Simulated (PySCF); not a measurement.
Isomers of C7H10F2O2, one GFN2-xTB conformer each. Single-point energies are computed at PBE0/pcSseg-1 (PySCF, gas phase, no added dispersion term), electronic only.

```json
{"SMILES": "C=CC[C@@H]1OC[C@H]1OC(F)F", "GFN2-xTB relative energy (kJ/mol)": "201.1"}
{"SMILES": "C[C@@H]1CC(=O)OC[C@H]1C(F)F", "GFN2-xTB relative energy (kJ/mol)": "0.0"}
{"SMILES": "C=C1[C@@H](COC)[C@H]1OC(F)F", "GFN2-xTB relative energy (kJ/mol)": "251.0"}
{"SMILES": "C[C@@H]1COC[C@H](C(F)F)C1=O", "GFN2-xTB relative energy (kJ/mol)": "63.1"}
{"SMILES": "C=CCOC(=O)[C@H](C)C(F)F", "GFN2-xTB relative energy (kJ/mol)": "118.3"}
{"SMILES": "FC(F)O[C@@]12CCCC[C@@H]1O2", "GFN2-xTB relative energy (kJ/mol)": "36.8"}
```

Conformers: `[CH2:1]=[CH:2][CH2:3][C@@H:4]1[O:5][CH2:6][C@H:7]1[O:8][CH:9]([F:10])[F:11]` with C1–C2–C3–C4 -120°, C2–C3–C4–O5 172°, C6–C7–O8–C9 -89°, C7–O8–C9–F10 73°; `[CH3:1][C@@H:2]1[CH2:3][C:4](=[O:5])[O:6][CH2:7][C@H:8]1[CH:9]([F:10])[F:11]` with C7–C8–C9–F10 57°, C1–C2–C3–C4 -85°, C2–C3–C4–O5 129°, C3–C4–O6–C7 6°, C4–O6–C7–C8 51°; `[CH2:1]=[C:2]1[C@@H:3]([CH2:4][O:5][CH3:6])[C@H:7]1[O:8][CH:9]([F:10])[F:11]` with C2–C3–C4–O5 153°, C3–C4–O5–C6 -179°, C3–C7–O8–C9 -80°, C7–O8–C9–F10 -84°; `[CH3:1][C@@H:2]1[CH2:3][O:4][CH2:5][C@H:6]([CH:7]([F:8])[F:9])[C:10]1=[O:11]` with C5–C6–C7–F8 -44°, C1–C2–C3–O4 180°, C2–C3–O4–C5 64°, C3–O4–C5–C6 -62°, O4–C5–C6–C7 177°; `[CH2:1]=[CH:2][CH2:3][O:4][C:5](=[O:6])[C@H:7]([CH3:8])[CH:9]([F:10])[F:11]` with C1–C2–C3–O4 134°, C2–C3–O4–C5 -177°, C3–O4–C5–O6 0°, O4–C5–C7–C8 -105°, C5–C7–C9–F10 177°; `[F:1][CH:2]([F:3])[O:4][C@@:5]12[CH2:6][CH2:7][CH2:8][CH2:9][C@@H:10]1[O:11]2` with F1–C2–O4–C5 -86°, C2–O4–C5–C6 90°, O4–C5–C6–C7 168°, C5–C6–C7–C8 -51°, C6–C7–C8–C9 68°, C7–C8–C9–C10 -49°.

Q: What does PBE0/pcSseg-1 give for the same structures?

A: 
```csv
SMILES,PBE0/pcSseg-1 E (Eh),PBE0/pcSseg-1 (kJ/mol),GFN2-xTB (kJ/mol),point group
C[C@@H]1CC(=O)OC[C@H]1C(F)F,-622.18603,0.0,0.0,C1
C[C@@H]1COC[C@H](C(F)F)C1=O,-622.16338,59.5,63.1,C1
C=CCOC(=O)[C@H](C)C(F)F,-622.15700,76.2,118.3,C1
FC(F)O[C@@]12CCCC[C@@H]1O2,-622.15184,89.8,36.8,C1
C=CC[C@@H]1OC[C@H]1OC(F)F,-622.10293,218.2,201.1,C1
C=C1[C@@H](COC)[C@H]1OC(F)F,-622.07655,287.4,251.0,C1
```

Both levels put the same isomer lowest; measured from each level's own lowest isomer, the values differ by up to 53.0 kJ/mol (FC(F)O[C@@]12CCCC[C@@H]1O2: 36.8 against 89.8). As drawn, the lowest has a C=O bond and a C(=O)–O unit, which the highest lacks; the highest has a three-membered ring and a C=C bond outside aromatic rings, which the lowest lacks.

Q: Which frontier levels, dipoles and rotational constants go with these structures?

A: 
| SMILES | HOMO (eV, PBE0/pcSseg-1) | LUMO (eV) | dipole (D) | A, B, C (MHz) |
| --- | --- | --- | --- | --- |
| C[C@@H]1CC(=O)OC[C@H]1C(F)F | -7.83 | 0.12 | 3.91 | 1913, 742.6, 634.4 |
| C[C@@H]1COC[C@H](C(F)F)C1=O | -7.64 | -0.98 | 2.68 | 1854, 796.1, 634.5 |
| C=CCOC(=O)[C@H](C)C(F)F | -8.05 | -0.21 | 2.89 | 2466, 468.7, 447.3 |
| FC(F)O[C@@]12CCCC[C@@H]1O2 | -8.33 | 1.24 | 3.56 | 2576, 669.9, 585.2 |
| C=CC[C@@H]1OC[C@H]1OC(F)F | -7.49 | -0.01 | 2.60 | 1506, 684.5, 512.0 |
| C=C1[C@@H](COC)[C@H]1OC(F)F | -7.80 | -0.57 | 3.75 | 1093, 942.7, 580.6 |

Run times: 6 timed runs behind this (PBE0/pcSseg-1 NMR shielding; inputs of 21 atoms) needed 47 s to 2.3 min of wall time each (median 56 s), on one thread of Arm Neoverse V1 or Intel Xeon Platinum 8259CL (where recorded). Some hosts were shared with other jobs, which can slow a run.
